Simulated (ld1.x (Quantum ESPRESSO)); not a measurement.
**rhenium ultrasoft: all-electron and pseudo phase curves**

- Element: rhenium
- Generator: ld1.x (Quantum ESPRESSO) 7.5
- Type: ultrasoft
- Functional: PBE
- Relativity: scalar-relativistic
- Frozen core: [Kr] 4d10 4f14
- Valence charge: 15
- Reference configuration: 5s2 5p6 5d5 6s2 6p0
- Partial waves: 5s (bound): rcut 1.35, rcutus 1.75 bohr; 6s (bound): rcut 1.35, rcutus 1.75 bohr; 5p (bound): rcut 1.60, rcutus 1.80 bohr; 6p (bound, empty): rcut 1.60, rcutus 1.80 bohr; 5d (bound): rcut 2.65, rcutus 2.80 bohr; 5d channel at 0.15 Ry: rcut 2.65, rcutus 2.80 bohr
- Local potential: all-electron potential smoothed inside 2.10 bohr (lloc = -1)
- Core correction: a·sin(br)/r model core, default radius (core density twice the valence density)
- Augmentation charge: built from norm-conserving waves at rcut, not smoothed further

The phase is arctan(r·u′/u) with u = r·R(r), unwrapped; energies in Ry, scanned from -8 to 5 Ry. A pole is an energy at which the radial function vanishes at the test radius. The pseudo phase is shifted by a multiple of π to meet the all-electron one at the reference energy, and phase errors are pseudo minus all-electron; the curves can meet again beyond the range given. Levels narrower than the energy grid can be missing from the lists of poles. n/a: not evaluated, since a narrow level or a reset projector energy made the automatic matching unsafe.

```tsv
channel	radius (bohr)	reference energy (Ry)	poles, all-electron	poles, pseudo	unbroken range about the reference energy with phases within 0.05 rad	phase error 1 Ry above the reference energy (rad)
s	3.05	-0.44	0.85	-5.42, 1.42	n/a	n/a
p	3.05	-0.10	-3.44, 2.13	-3.56, 3.17	n/a	n/a
d	3.05	-0.39	-0.13, 4.39	-0.10	not even at the reference energy	+0.146
```

A Bessel basis up to 400 Ry misses an occupied level by 3.66 Ry, so cutoffs and ghosts were not judged. The potential misses its own reference levels by up to 1.9 eV, so it is not fit for use.

Phases in the p channel:

```tsv
E (Ry)	all-electron	pseudo
-8.00	1.450	4.591
-7.52	1.446	4.587
-7.04	1.442	4.583
-6.56	1.437	4.577
-6.08	1.431	4.571
-5.60	1.424	4.564
-5.12	1.416	4.556
-4.64	1.406	4.545
-4.16	1.392	4.530
-3.68	1.358	4.444
-3.20	-1.744	1.387
-2.72	-1.778	1.359
-2.24	-1.808	1.327
-1.76	-1.846	1.265
-1.28	-1.907	-1.871
-0.80	-2.018	-1.973
-0.32	-2.291	-2.159
0.16	-3.241	-2.674
0.64	-4.228	-3.776
1.12	-4.517	-4.318
1.60	-4.636	-4.510
2.08	-4.707	-4.604
2.56	-4.760	-4.662
3.04	-4.809	-4.703
3.52	-4.864	-4.735
4.00	-4.943	-4.764
4.48	-5.092	-4.793
4.96	-5.529	-4.824
```

Cost: the calculation behind this took 2.8 s of wall time on one thread (processor not recorded).
